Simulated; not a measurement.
The numbers below are computed, except where a source is named.
All-electron atom: Rn II in [Hg] 6p5.

Code: a radial shooting solver on a logarithmic mesh with Libxc functionals. Model: Dirac Kohn-Sham, Wu-Cohen GGA, spin-unpolarised, spherical densities, point nucleus; open shells fill j = l - 1/2 first.

Energy parts (hartree):
total: -23619.5051
kinetic: 28038.3758
electron-nucleus: -60202.4017
Hartree: 8967.1907
exchange-correlation: -422.6698

Orbitals (lengths in bohr, moments of r in powers of bohr; <r^-3> diverges for s and p1/2):
orbital,occ.,eigenvalue (hartree),<r^2>,<r^-3>,<1/r>,<r>
1s1/2,2,-3618.220,0.0003149,-,109.5,0.01503
2s1/2,2,-658.4602,0.004693,-,27.29,0.06249
2p1/2,2,-633.4367,0.003277,-,27.21,0.05102
2p3/2,4,-532.3055,0.004452,27710,21.08,0.06045
3s1/2,2,-161.6985,0.03036,-,9.982,0.1625
3p1/2,2,-150.3723,0.02747,-,9.884,0.1532
3p3/2,4,-127.4990,0.03371,6674,8.273,0.1703
3d3/2,4,-109.1562,0.02553,1178,8.175,0.1475
3d5/2,6,-104.3697,0.02721,940.5,7.829,0.1526
4s1/2,2,-38.78720,0.1435,-,4.257,0.3564
4p1/2,2,-33.80045,0.1446,-,4.146,0.3563
4p3/2,4,-28.04943,0.1742,1689,3.589,0.3916
4d3/2,4,-19.99347,0.1777,274.6,3.400,0.3924
4d5/2,6,-18.92272,0.1876,213.7,3.279,0.4034
4f5/2,6,-8.40646,0.1937,49.65,2.975,0.4044
4f7/2,8,-8.14772,0.1992,46.83,2.929,0.4102
5s1/2,2,-7.71265,0.6622,-,1.824,0.7692
5p1/2,2,-5.90629,0.7402,-,1.706,0.8112
5p3/2,4,-4.70181,0.9021,350.4,1.502,0.8955
5d3/2,4,-2.11894,1.280,42.65,1.249,1.057
5d5/2,6,-1.95621,1.366,32.55,1.204,1.092
6s1/2,2,-1.12060,3.805,-,0.7087,1.841
6p1/2,2,-0.68884,5.234,-,0.5997,2.151
6p3/2,3,-0.54326,6.717,40.59,0.5218,2.436
7s1/2,0,-0.20451,26.58,-,0.2577,4.870
6d3/2,0,-0.14245,22.00,1.746,0.2909,4.334

The highest occupied level is 6p3/2 at -14.783 eV. The density falls to 0.001 e/bohr^3 at r = 4.25 bohr. For comparison, the ionisation energy in NIST's Atomic Spectra Database is 19.0 eV (theoretical). In exact Kohn-Sham theory the highest level is minus the ionisation energy, but local and semilocal functionals leave it too shallow, through self-interaction and a potential that decays too fast; potentials with the right tail come closer.

Beside tabulated values, note that spin-unpolarised runs miss the spin-polarisation part of the exchange energy of open shells.

Cost: the calculation behind this needed 0.21 s (wall time) on one thread (processor not recorded).
